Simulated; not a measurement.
The numbers below are computed, except where a source is named.
N4+, configuration [He] 3d1 (not the ground configuration).

Level of theory: Dirac Kohn-Sham, PBEsol, spin-unpolarised, spherical densities, finite nucleus; open shells fill j = l - 1/2 first; Fermi nuclear charge, rms radius 2.5582 fm (a radial shooting solver on a logarithmic mesh with Libxc functionals).

Energy parts (eV):
| part | energy |
|---|---|
| total | -1250.001 |
| kinetic | 1249.577 |
| electron-nucleus | -2647.949 |
| Hartree | 260.860 |
| exchange-correlation | -112.490 |

Orbitals (lengths in bohr, moments of r in powers of bohr; r(max) is where P^2 peaks):
orbital,occ.,eigenvalue (eV),r(max),<r^2>
1s1/2,2,-494.5331,0.1480,0.06987
2s1/2,0,-93.0669,0.8810,1.266
2p1/2,0,-84.1554,0.7213,1.054
2p3/2,0,-84.1063,0.7219,1.056
3d3/2,1,-32.8087,1.826,5.127
3d5/2,0,-32.8058,1.826,5.128

The highest occupied level is 3d3/2 at -32.809 eV. The configuration is held as typed, so some empty levels lie below it. The density falls to 0.001 e/bohr^3 at r = 3.31 bohr. Summed over all electrons, <r^2> = 5.267 bohr^2, which gives a Langevin (diamagnetic) susceptibility term of -4.17 x 10^-6 cm^3/mol. The electron density at the nucleus is 202.3 e/bohr^3.

The run behind this took 0.04 s on one thread (processor not recorded).
